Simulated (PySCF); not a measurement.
Al(Cl)(OH)2(NH3) (AlClH₅NO₂), SMILES N.[OH][Al]([OH])[Cl] (of its parts, which are bonded in the computed structure), neutral, multiplicity 1. Atoms are numbered in the order given.

```xyz
10

Al    -0.2707    -0.2596     0.0000
Cl     1.8430     0.1269     0.0000
O     -0.9440    -0.7668     1.5029
H     -0.6437    -1.5246     2.0093
O     -0.9440    -0.7668    -1.5029
H     -0.6437    -1.5246    -2.0093
N     -1.0941     1.5594     0.0000
H     -1.6806     1.6546    -0.8326
H     -1.6806     1.6546     0.8326
H     -0.4021     2.3111     0.0000
```

The structure is a stationary point at r2SCAN-D4/def2-SVP. The structure was generated by enumeration; whether it is a known compound was not checked. The values are those of a single conformer.

Level of theory: B3LYP/def2-TZVP in PySCF.

ESP charges are fitted to the potential on shells at 1.4 to 2.0 van der Waals radii. Atomic charges (e):

| atom | meta-Löwdin | ESP fit | IAO | Mulliken |
|---|---|---|---|---|
| Al1 | 1.06 | 0.89 | 1.18 | 0.60 |
| Cl2 | -0.42 | -0.41 | ___ | -0.36 |
| O3 | -0.82 | -0.80 | -0.86 | -0.60 |
| H4 | 0.34 | 0.40 | 0.36 | 0.31 |
| O5 | -0.82 | -0.80 | -0.86 | -0.60 |
| H6 | 0.34 | 0.40 | 0.36 | 0.31 |
| N7 | -0.50 | -0.72 | ___ | -0.51 |
| H8 | 0.27 | 0.36 | ___ | 0.29 |
| H9 | 0.27 | 0.36 | ___ | 0.29 |
| H10 | 0.27 | 0.31 | ___ | 0.28 |

**Question.** Complete the blanks. (An estimate is asked for; the answer gives what the named calculation found.)

**Answer.** 
- Cl2, IAO: -0.44
- N7, IAO: -0.65
- H8, IAO: 0.31
- H9, IAO: 0.31
- H10, IAO: 0.30
